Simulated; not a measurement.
Question: The neptunium ion Np8+, configuration [Hg] 5f1 6p4. All-electron calculation, Dirac Kohn-Sham, LDA (Slater exchange, Perdew-Wang correlation), spin-unpolarised, spherical densities, point nucleus; open shells are shared between the two j in proportion to 2j + 1. Program: a radial shooting solver on a logarithmic mesh with Libxc functionals. Some entries of the table are withheld. Estimate them.

orbital,occ.,eigenvalue (eV),r(max) (bohr)
1s1/2,2,-118962.5,0.007957
2s1/2,2,-22400.90,0.04774
2p1/2,2,-21611.43,0.03397
2p3/2,4,-17573.60,0.04305
3s1/2,2,-5758.855,0.1349
3p1/2,2,-5400.410,0.1248
3p3/2,4,-4467.430,0.1428
3d3/2,4,-3902.451,(1)
3d5/2,6,-3714.299,(2)
4s1/2,2,-1559.417,0.2999
4p1/2,2,-1397.675,0.2957
4p3/2,4,-1152.644,0.3307
4d3/2,4,-895.8608,0.3181
4d5/2,6,-850.9518,0.3281
4f5/2,6,-513.0960,0.2779
4f7/2,8,-501.2650,0.2822
5s1/2,2,-434.0900,0.6203
5p1/2,2,-370.4434,0.6372
5p3/2,4,-310.5169,0.7088
5d3/2,4,-216.7920,0.7615
5d5/2,6,-207.6390,0.7843
6s1/2,2,(3),1.271
6p1/2,1.33333,(4),1.358
6p3/2,2.66667,(5),1.504
5f5/2,0.428571,-105.6892,0.9517
5f7/2,0.571429,-104.2775,0.9657

Answer: 
(1) 3d3/2 r(max) (bohr): 0.1096
(2) 3d5/2 r(max) (bohr): 0.1144
(3) 6s1/2 eigenvalue (eV): -147.4545
(4) 6p1/2 eigenvalue (eV): -126.2026
(5) 6p3/2 eigenvalue (eV): -112.4678

The calculation behind this took 0.27 s (wall time) on one thread (processor not recorded).
